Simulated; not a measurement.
Reaction (formal exchange of groups at a Ge–C bond): `C[CH]([AlH2])[GeH3]` + `NCc1ccccc1` → `[GeH3][c]1ccccc1` + `C[CH]([AlH2])CN`

Program: an electronic-structure code. Geometries: PBE0-D4/def2-TZVP. ΔE: electronic, gas phase. CBS: MP2 limit from def2 TZ/QZ plus the TZ coupled-cluster correction, frozen cores. DFT in def2-TZVPP. For Ge outer-core shells are correlated without core-valence functions, which leaves a few kJ/mol of doubt a bond. Scalar relativity is left out up to krypton. One conformer a species, not always the lowest.

```csv
species,PBE0-D4 energy (Eh)
`C[CH]([AlH2])[GeH3]`,-2400.59367
`NCc1ccccc1`,-326.65281
`[GeH3][c]1ccccc1`,-2309.99346
`C[CH]([AlH2])CN`,-417.24279
```

Q: Work out ΔE.

A: ΔE = (-2309.99346) + (-417.24279) − (-2400.59367) − (-326.65281) = 0.01023 Eh = +26.9 kJ/mol. CCSD(T)/CBS gives +25.2 kJ/mol.

Largest T1 diagnostic among the species: 0.011.

Wall time of a run on species here: PBE0-D4/def2-TZVP vibrational analysis, 3.5 min. It ran on one NVIDIA H100 GPU, with 2 threads of AMD EPYC 7R13. Shared host and GPU; development build.
